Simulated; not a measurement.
Starting geometry of a relaxation: C2H12Si3 (intended: SMILES C[Si@@H]([SiH3])C[SiH3]), force-field geometry of the drawing.

```xyz
17

C     -1.3484    -0.3683     1.9393
Si    -0.3358    -0.5427     0.3817
Si    -1.6339    -0.0797    -1.3776
C      1.1087     0.6417     0.4560
Si     2.2828     0.3188    -0.9610
H     -1.7249     0.6720     2.0206
H     -2.2062    -1.0707     1.9027
H     -0.7152    -0.6027     2.8194
H      0.1594    -1.9236     0.2823
H     -2.0853     1.3167    -1.2910
H     -0.8701    -0.2758    -2.6184
H     -2.7990    -0.9763    -1.3709
H      1.6496     0.4957     1.4133
H      0.7359     1.6850     0.4003
H      2.7438    -1.0765    -0.9095
H      1.6001     0.5663    -2.2392
H      3.4386     1.2202    -0.8480
```
Charge 0, spin multiplicity 1.

Does this structure survive relaxation with PBE0/def2-TZVP, restricted, and what comes out?

After 20 energy evaluations the energy has fallen by 4.28 kcal/mol and the intended bonds are there. The end point (C1): minimum.

Final geometry:
Distances (Å): C1–Si2 1.879, C1–H6 1.093, C1–H7 1.092, C1–H8 1.093, Si2–Si3 2.350, Si2–C4 1.882, Si2–H9 1.493, Si3–H10 1.491, Si3–H11 1.488, Si3–H12 1.490, C4–Si5 1.872, C4–H13 1.096, C4–H14 1.096, Si5–H15 1.488, Si5–H16 1.488, Si5–H17 1.489; angles (°): Si2–C1–H6 111.0, Si2–C1–H7 111.0, Si2–C1–H8 110.6, H6–C1–H7 108.0, H6–C1–H8 108.0, H7–C1–H8 108.1, C1–Si2–Si3 109.8, C1–Si2–C4 110.7, C1–Si2–H9 108.8, Si3–Si2–C4 111.6, Si3–Si2–H9 107.5, C4–Si2–H9 108.3, Si2–Si3–H10 110.8, Si2–Si3–H11 112.2, Si2–Si3–H12 109.8, H10–Si3–H11 108.1, H10–Si3–H12 107.8, H11–Si3–H12 108.1, Si2–C4–Si5 116.0, Si2–C4–H13 107.9, Si2–C4–H14 108.8, Si5–C4–H13 108.5, Si5–C4–H14 108.4, H13–C4–H14 106.8, C4–Si5–H15 110.6, C4–Si5–H16 110.3, C4–Si5–H17 111.0, H15–Si5–H16 108.4, H15–Si5–H17 108.3, H16–Si5–H17 108.2.

Another start of this set ends 0.19 kcal/mol lower at this level (same bonds; that end against this one: another conformation, C–Si–C–Si torsions 64° against 178°; C1). Bonds are judged by distance (1.2 times the sum of covalent radii, 1.32 for bridging hydrogen, 1.5 where pieces are held stiffly; atoms across a flat four-ring of two O, N, S or halogen bridges, and doubly bridged s-block atoms, are not joined).
